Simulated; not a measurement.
Values are calculated unless marked as measured or tabulated.
Task: Po I, configuration [Hg] 6p4. Code: a radial shooting solver on a logarithmic mesh with Libxc functionals. Model: scalar-relativistic Kohn-Sham, SCAN, spin-polarised, spherical densities, finite nucleus; open shells are filled with parallel spins first (spin-orbit coupling, left out, can overturn this in heavy ions); meta-GGA in the generalised Kohn-Sham scheme; Fermi nuclear charge, rms radius 5.5628 fm. Some entries of the table are withheld. Estimate them.

orbital  occ.  eigenvalue (eV)  r(max) (bohr)  <r> (bohr)
1s up       1        -93319.16       0.009479     0.01554
1s down     1        -93319.13       0.009479     0.01554
2s up       1        -16874.26        0.05521     0.06536
2s down     1        -16874.24        0.05521     0.06536
2p up       3        -14393.97        0.04622     0.05967
2p down     3        -14393.95        0.04622     0.05967
3s up       1        -4109.358         0.1556      0.1686
3s down     1        -4109.337         0.1556      0.1686
3p up       3        -3399.562         0.1563      0.1710
3p down     3        -3399.538         0.1563      0.1710
3d up       5        -2695.017         0.1277      0.1552
3d down     5        -2694.989         0.1277      0.1552
4s up       1        -962.7413         0.3496      0.3699
4s down     1        -962.7134         0.3496      0.3699
4p up       3        -729.2104         0.3694      0.3950
4p down     3        -729.1850         0.3694      0.3950
4d up       5        -464.3573         0.3748      0.4142
4d down     5        -464.3211         0.3748      0.4142
4f up       7        -174.7872         0.3351      0.4291
4f down     7        -174.7315         0.3351      0.4291
5s up       1        -174.7173         0.7534      0.8109
5s down     1        -174.6976         0.7533      0.8115
5p down     3        -108.4108         0.8407      0.9209
5p up       3        -108.3866         0.8401      0.9209
5d up       5         -33.8536         0.9929       1.178
5d down     5         -33.7004         0.9930       1.172
6s up       1         -17.9712          1.794       2.087
6s down     1         -16.6753          1.777       2.048
6p up       3          -6.4811            (1)       2.769
6p down     1          -5.0052            (2)       2.827

Result: 
(1) 6p up r(max) (bohr): 2.279
(2) 6p down r(max) (bohr): 2.283

Cost: the calculation behind this needed 3.8 s (wall time) on one thread (processor not recorded).
